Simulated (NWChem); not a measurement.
System: BH$_{5}$O; SMILES of its parts B.O

Excerpt of the output:

```
             Northwest Computational Chemistry Package (NWChem) 7.3.0
             --------------------------------------------------------

 CS  symmetry detected

                             Geometry "geometry" -> ""
                             -------------------------

 Output coordinates in angstroms (scale by  1.889725989 to convert to a.u.)

  No.       Tag          Charge          X              Y              Z
 ---- ---------------- ---------- -------------- -------------- --------------
    1 B                    5.0000    -0.01363110    -0.91908122     0.00000000
    2 H                    1.0000    -0.59605150    -1.21002364    -1.02825600
    3 H                    1.0000     1.18567192    -1.16174272     0.00000000
    4 H                    1.0000    -0.59605150    -1.21002364     1.02825600
    5 O                    8.0000    -0.08842497     0.75272568     0.00000000
    6 H                    1.0000     0.39099318     1.07769533    -0.77393900
    7 H                    1.0000     0.39099318     1.07769533     0.77393900

 Effective nuclear repulsion energy (a.u.)      38.2152610828

      Symmetry information
      --------------------

 Group name             Cs
 Group number              2
 Group order               2
 No. of unique centers     5

                                 NWChem DFT Module
                                 -----------------

 Summary of "ao basis" -> "ao basis" (spherical)
 ------------------------------------------------------------------------------
       Tag                 Description            Shells   Functions and Types
 ---------------- ------------------------------  ------  ---------------------
 B                         def2-tzvp                11       31   5s3p2d1f
 H                         def2-tzvp                 4        6   3s1p
 O                         def2-tzvp                11       31   5s3p2d1f

      Symmetry analysis of basis
      --------------------------

        a'         59
        a"         33

            General Information
            -------------------
          SCF calculation type: DFT
          Wavefunction type:  closed shell.
          No. of atoms     :     7
          No. of electrons :    18
           Alpha electrons :     9
            Beta electrons :     9
          Charge           :     0
          Spin multiplicity:     1
          Use of symmetry is: on ; symmetry adaption is: on
          Maximum number of iterations: 150
          AO basis - number of functions:    92
                     number of shells:    42
          Convergence on energy requested:  1.00D-06
          Convergence on density requested:  1.00D-05
          Convergence on gradient requested:  5.00D-04

              XC Information
              --------------
                         B3LYP Method XC Potential
                     Hartree-Fock (Exact) Exchange  0.200
                        Slater Exchange Functional  0.800 local
                    Becke 1988 Exchange Functional  0.720 non-local
              Lee-Yang-Parr Correlation Functional  0.810
                  VWN I RPA Correlation Functional  0.190 local

             Grid Information
             ----------------
          Grid used for XC integration:  medium
          Radial quadrature: Mura-Knowles
          Angular quadrature: Lebedev.
          Tag              B.-S. Rad. Rad. Pts. Rad. Cut. Ang. Pts.
          ---              ---------- --------- --------- ---------
          B                   0.85       49           8.0       434
          H                   0.35       45          10.0       434
          O                   0.60       49           8.0       434
          Grid pruning is: on
          Number of quadrature shells:   233
          Spatial weights used:  Erf1

      Superposition of Atomic Density Guess
      -------------------------------------

 Sum of atomic energies:        -101.81806610

      Non-variational initial energy
      ------------------------------

 Total energy =    -102.603763
 1-e energy   =    -213.000554
 2-e energy   =      72.181530
 HOMO         =      -0.377432
 LUMO         =       0.025433

      Symmetry analysis of molecular orbitals - initial
      -------------------------------------------------

  Numbering of irreducible representations:

     1 a'          2 a"

  Orbital symmetries:

     1 a'          2 a'          3 a'          4 a'          5 a"
     6 a'          7 a'          8 a"          9 a'         10 a'
    11 a'         12 a"         13 a'         14 a'         15 a"
    16 a'         17 a"         18 a'         19 a'

     ---------------------------------------------
      Total Density - Mulliken Population Analysis
     ---------------------------------------------

    Atom       Charge   Shell Charges
 -----------   ------   -------------------------------------------------------
    1 B    5     5.25   0.92  1.06  0.56  0.59  0.07  0.87  0.92  0.17  0.03  0.05  0.01
    2 H    1     1.05   0.25  0.54  0.25  0.01
    3 H    1     1.05   0.25  0.54  0.25  0.01
    4 H    1     1.05   0.25  0.54  0.25  0.01
    5 O    8     8.55   0.79  1.18  0.58  0.92  0.21  1.93  2.13  0.80  0.00  0.01  0.00
    6 H    1     0.53   0.19  0.24  0.05  0.04
    7 H    1     0.53   0.19  0.24  0.05  0.04

   convergence    iter        energy       DeltaE   RMS-Dens  Diis-err
 ---------------- ----- ----------------- --------- --------- ---------
 d= 0,ls=0.0,diis     1   -103.0719943422 -1.41D+02  5.19D-03  3.72D-01
 d= 0,ls=0.0,diis     2   -103.1036235251 -3.16D-02  2.04D-03  5.57D-02
 d= 0,ls=0.0,diis     3   -103.1058162005 -2.19D-03  8.09D-04  3.64D-02
 d= 0,ls=0.0,diis     4   -103.1086883799 -2.87D-03  1.50D-04  1.62D-03
 d= 0,ls=0.0,diis     5   -103.1088264090 -1.38D-04  3.41D-05  1.81D-05
  Resetting Diis
 d= 0,ls=0.0,diis     6   -103.1088289110 -2.50D-06  8.45D-06  1.61D-06
 d= 0,ls=0.0,diis     7   -103.1088291527 -2.42D-07  1.30D-06  1.42D-08

         Total DFT energy =     -103.108829152691
      One electron energy =     -214.789676108687
           Coulomb energy =       87.973764805433
    Exchange-Corr. energy =      -14.508178932218
 Nuclear repulsion energy =       38.215261082780

 Numeric. integr. density =       18.000002059692

                  Occupations of the irreducible representations
                  ----------------------------------------------

                     irrep           alpha         beta
                     --------     --------     --------
                     a'                7.0          7.0
                     a"                2.0          2.0

                       DFT Final Molecular Orbital Analysis
                       ------------------------------------

 Vector    7  Occ=2.000000D+00  E=-3.958986D-01  Symmetry=a'
              MO Center= -1.1D-01, -5.3D-01,  1.3D-14, r^2= 2.2D+00
   Bfn.  Coefficient  Atom+Function         Bfn.  Coefficient  Atom+Function
  ----- ------------  ---------------      ----- ------------  ---------------
    56      0.279476  5 O  py                 4      0.241932  1 B  s
    59      0.236976  5 O  py                62      0.189476  5 O  py
     3      0.183972  1 B  s                  7     -0.153984  1 B  py
    55     -0.129301  5 O  px                33      0.119579  2 H  s
    45      0.119579  4 H  s                 58     -0.111863  5 O  px

 Vector    8  Occ=2.000000D+00  E=-2.980681D-01  Symmetry=a"
              MO Center= -3.5D-01, -1.1D+00, -8.2D-15, r^2= 1.7D+00
   Bfn.  Coefficient  Atom+Function         Bfn.  Coefficient  Atom+Function
  ----- ------------  ---------------      ----- ------------  ---------------
     8      0.304863  1 B  pz                33     -0.217378  2 H  s
    45      0.217378  4 H  s                 11      0.202311  1 B  pz
    34     -0.152620  2 H  s                 46      0.152620  4 H  s
    32     -0.146293  2 H  s                 44      0.146293  4 H  s
    14      0.087737  1 B  pz                57     -0.053363  5 O  pz

 Vector    9  Occ=2.000000D+00  E=-2.905645D-01  Symmetry=a'
              MO Center=  3.4D-01, -9.7D-01, -2.7D-15, r^2= 1.9D+00
   Bfn.  Coefficient  Atom+Function         Bfn.  Coefficient  Atom+Function
  ----- ------------  ---------------      ----- ------------  ---------------
     6      0.293673  1 B  px                39      0.240614  3 H  s
     9      0.204463  1 B  px                40      0.201228  3 H  s
    38      0.168663  3 H  s                 55     -0.127928  5 O  px
    33     -0.116475  2 H  s                 45     -0.116475  4 H  s
    34     -0.112240  2 H  s                 46     -0.112240  4 H  s

 Vector   10  Occ=0.000000D+00  E=-3.033651D-02  Symmetry=a'
              MO Center=  5.0D-01,  9.9D-01, -8.7D-15, r^2= 3.7D+00
   Bfn.  Coefficient  Atom+Function         Bfn.  Coefficient  Atom+Function
  ----- ------------  ---------------      ----- ------------  ---------------
    54      1.071058  5 O  s                 83     -0.725929  6 H  s
    89     -0.725929  7 H  s                  4      0.272170  1 B  s
     5     -0.259516  1 B  s                 13     -0.215556  1 B  py
    61      0.193619  5 O  px                52      0.192498  5 O  s
    82     -0.131921  6 H  s                 88     -0.131921  7 H  s

 Vector   11  Occ=0.000000D+00  E= 4.113030D-02  Symmetry=a"
              MO Center=  6.0D-01,  9.5D-01, -3.3D-14, r^2= 4.4D+00
   Bfn.  Coefficient  Atom+Function         Bfn.  Coefficient  Atom+Function
  ----- ------------  ---------------      ----- ------------  ---------------
    83      1.251169  6 H  s                 89     -1.251169  7 H  s
    63      0.657347  5 O  pz                14     -0.607886  1 B  pz
    34     -0.426928  2 H  s                 46      0.426928  4 H  s
    57      0.249040  5 O  pz                60      0.168109  5 O  pz
    82      0.166182  6 H  s                 88     -0.166182  7 H  s

 Vector   12  Occ=0.000000D+00  E= 8.178784D-02  Symmetry=a'
              MO Center=  3.1D-01, -2.0D+00,  4.8D-14, r^2= 4.8D+00
   Bfn.  Coefficient  Atom+Function         Bfn.  Coefficient  Atom+Function
  ----- ------------  ---------------      ----- ------------  ---------------
     5      2.626343  1 B  s                  4     -1.612873  1 B  s
    40     -0.898116  3 H  s                 13     -0.794812  1 B  py
    34     -0.473514  2 H  s                 46     -0.473514  4 H  s
    12      0.449052  1 B  px                62     -0.305526  5 O  py
    10     -0.181517  1 B  py                54      0.144149  5 O  s

     ---------------------------------------------
      Total Density - Mulliken Population Analysis
     ---------------------------------------------

    Atom       Charge   Shell Charges
 -----------   ------   -------------------------------------------------------
    1 B    5     5.15   0.91  1.06  0.50  0.49  0.06  1.02  0.82  0.21  0.04  0.03  0.01
    2 H    1     1.05   0.27  0.51  0.27  0.01
    3 H    1     1.05   0.27  0.51  0.27  0.01
    4 H    1     1.05   0.27  0.51  0.27  0.01
    5 O    8     8.42   0.79  1.18  0.59  0.92  0.22  1.94  1.92  0.83  0.00  0.02  0.00
    6 H    1     0.63   0.26  0.30  0.03  0.04
    7 H    1     0.63   0.26  0.30  0.03  0.04

     -------------------------------------------
      Total Density - Lowdin Population Analysis
     -------------------------------------------

    Atom       Charge   Shell Charges
 -----------   ------   -------------------------------------------------------
    1 B    5     5.67   0.95  1.00  0.36  0.33  0.17  0.88  1.12  0.43  0.06  0.30  0.08
    2 H    1     0.97   0.25  0.44  0.25  0.03
    3 H    1     0.98   0.25  0.44  0.26  0.03
    4 H    1     0.97   0.25  0.44  0.25  0.03
    5 O    8     7.84   0.87  1.09  0.52  0.54  0.26  1.77  1.83  0.90  0.00  0.05  0.00
    6 H    1     0.79   0.25  0.30  0.09  0.15
    7 H    1     0.79   0.25  0.30  0.09  0.15

     Multipole analysis of the density
     ---------------------------------

     L   x y z        total         alpha         beta         nuclear
     -   - - -        -----         -----         ----         -------
     0   0 0 0     -0.000000     -9.000000     -9.000000     18.000000

     1   1 0 0      0.579676      0.289838      0.289838      0.000000
     1   0 1 0      1.694615      0.847307      0.847307      0.000000
     1   0 0 1      0.000000      0.000000      0.000000      0.000000

     2   2 0 0    -12.584553    -10.730404    -10.730404      8.876255
     2   1 1 0      1.634362      0.035238      0.035238      1.563885
     2   1 0 1     -0.000000     -0.000000     -0.000000      0.000000
     2   0 2 0    -11.226802    -33.034058    -33.034058     54.841313
     2   0 1 1     -0.000000     -0.000000     -0.000000      0.000000
     2   0 0 2    -10.720861    -11.275156    -11.275156     11.829450
```

Level: B3LYP/def2-TZVP. Structure relaxed at the PBE0/def2-SVP level.

### Question
Reconstruct the input file.

### Answer
This is not unique; one that fits is the input that was run:
```
start job
memory heap 200 mb stack 900 mb global 1100 mb
geometry units angstroms noautoz
  B     -0.014980     0.941345     0.000000
  H     -0.600393     1.226218    -1.028256
  H      1.181736     1.196459     0.000000
  H     -0.600393     1.226218     1.028256
  O     -0.072393    -0.731149     0.000000
  H      0.410377    -1.051118    -0.773939
  H      0.410377    -1.051118     0.773939
end
basis spherical
  * library def2-tzvp
end
dft
  xc b3lyp
  iterations 150
  mulliken
end
task dft energy
```
